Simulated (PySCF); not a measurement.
Positional isomers: furan fluoro+boryl. Gas-phase values, no solvent. One relaxed conformer stands for each flexible species; it need not be the lowest. Strings in code marks are SMILES.

The T1 excitation (TDA) from two functionals at the same geometries (B3LYP-D3(BJ)/def2-SVP), both in PySCF: PBE-D3(BJ)/def2-TZVP and B3LYP-D3(BJ)/def2-TZVP. B3LYP has the VWN-RPA correlation part, as in Gaussian. Excitations are Tamm–Dancoff values on a coarser integration grid. The basis has no diffuse functions, so Rydberg states are missing or too high.

| species | PBE-D3(BJ)/def2-TZVP (eV) | B3LYP-D3(BJ)/def2-TZVP (eV) |
|---|---|---|
| `Bc1cc(F)co1` | 2.85 | 2.96 |
| `c1cc(oc1B)F` | 2.97 | 3.07 |
| `Bc1ccoc1F` | 3.06 | 3.33 |
| `c1(coc(c1)F)B` | 2.82 | 3.08 |
| `Bc1cocc1F` | 2.99 | 3.30 |
| `Bc1occc1F` | 3.03 | 3.11 |

Over these rows, drawn at random from the members with no instability flagged (it was tested for open shells, ions and some series alone), PBE minus B3LYP-D3(BJ): mean -0.19 eV, from -0.31 eV to -0.08 eV.
